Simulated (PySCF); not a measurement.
# Atomic charges by several schemes

Compound: C₅H₁₃NOSi.
Z-matrix (Å and degrees, GFN2-xTB geometry), rows numbered from 1:
```
C 
O   1  1.4004
C   2  1.4098  1  112.95
C   3  1.5278  2  109.95  1   178.77
C   4  1.5304  3  111.96  2    60.19
N   5  1.4491  4  106.34  3  -166.67
Si  6  1.7157  5  114.09  4    31.17
C   4  1.5288  3  112.61  2   -60.94
H   1  1.0980  2  111.33  3    60.99
H   1  1.0980  2  111.34  3   -60.17
H   1  1.0883  2  106.75  3  -179.63
H   3  1.1025  2  109.76  1    58.14
H   3  1.1033  2  109.74  1   -60.09
H   4  1.0949  3  107.86  2   178.97
H   5  1.0957  4  110.90  3    73.81
H   5  1.0972  4  109.17  3   -45.50
H   6  1.0060  5  114.49  4  -174.67
H   7  1.4687  6  116.98  5   106.91
H   7  1.4663  6  109.03  5  -126.92
H   8  1.0877  4  110.84  3   -77.16
H   8  1.0891  4  108.69  3    40.77
```

Density: PBE0/pcSseg-1 (PySCF); schemes: Mulliken, IAO, Hirshfeld and ESP-fitted. Isolated species at its GFN2-xTB geometry (one conformer only).

Problem. What partial charge does each atom carry?

Solution. In e:

```tsv
atom	environment	Mulliken	IAO	Hirshfeld	ESP-fitted
C1	methoxy carbon	-0.019	-0.198	-0.040	-0.269
O2	ether oxygen	-0.519	-0.393	-0.127	-0.188
C3	sp3 carbon bound to oxygen	+0.118	-0.046	+0.006	-0.147
C4	sp3 CH carbon	-0.359	-0.099	-0.027	+0.105
C5	sp3 carbon bound to nitrogen	+0.081	-0.144	-0.031	+0.144
N6	silicon-bound nitrogen	-0.666	-0.691	-0.252	-0.795
Si7	SiH2 silicon	+0.791	+0.884	+0.365	+0.625
C8	sp3 carbon bound to silicon	-0.480	-0.553	-0.168	-0.378
H9	methyl hydrogen	+0.086	+0.119	+0.035	+0.113
H10	methyl hydrogen	+0.086	+0.119	+0.036	+0.115
H11	methyl hydrogen	+0.121	+0.157	+0.050	+0.136
H12	methylene hydrogen	+0.100	+0.113	+0.031	+0.099
H13	methylene hydrogen	+0.098	+0.110	+0.031	+0.072
H14	methine hydrogen	+0.125	+0.134	+0.040	+0.048
H15	methylene hydrogen	+0.110	+0.128	+0.034	+0.026
H16	methylene hydrogen	+0.115	+0.123	+0.022	+0.021
H17	N–H hydrogen	+0.180	+0.254	+0.113	+0.368
H18	Si–H hydrogen	-0.128	-0.159	-0.092	-0.145
H19	Si–H hydrogen	-0.123	-0.155	-0.093	-0.150
H20	methylene hydrogen	+0.134	+0.142	+0.034	+0.097
H21	methylene hydrogen	+0.150	+0.155	+0.032	+0.102
```

Mean size of the charges over all atoms: IAO 0.232 e, Mulliken 0.219 e, ESP-fitted 0.197 e, Hirshfeld 0.079 e. Each set sums to the total charge, 0, to within 0.001 e. The Mulliken scheme gives each basis function's population to the atom it is centred on and halves the overlap population of two atoms between them.

Lowest charge. All schemes agree: Mulliken N6 (-0.666); IAO N6 (-0.691); Hirshfeld N6 (-0.252); ESP-fitted N6 (-0.795).

Highest charge. All schemes agree: Mulliken Si7 (+0.791); IAO Si7 (+0.884); Hirshfeld Si7 (+0.365); ESP-fitted Si7 (+0.625).

Problem. Sum the charges by element, for elements with more than one atom.

Solution. 
| element | atoms | Mulliken | IAO | Hirshfeld | ESP-fitted |
| --- | --- | --- | --- | --- | --- |
| C | 5 | -0.659 | -1.040 | -0.260 | -0.544 |
| H | 13 | +1.053 | +1.239 | +0.274 | +0.902 |

Problem. How closely do the schemes follow one another over all atoms?

Solution. Correlation coefficient and root-mean-square difference: IAO with Hirshfeld 0.98, 0.201 e; Mulliken with IAO 0.95, 0.102 e; Mulliken with Hirshfeld 0.94, 0.197 e; IAO with ESP-fitted 0.92, 0.127 e; Hirshfeld with ESP-fitted 0.91, 0.175 e; Mulliken with ESP-fitted 0.84, 0.166 e.

Problem. How many electrons does the Hirshfeld scheme count on O2?

Solution. Z − q = 8 − (-0.127) = 8.127.

Timing: the PBE0/pcSseg-1 NMR shielding run behind this (21 atoms in its input) took 72 s of wall time on one thread of Arm Neoverse N1, with a peak memory of 1 GiB. The host was shared, so the time is rough.
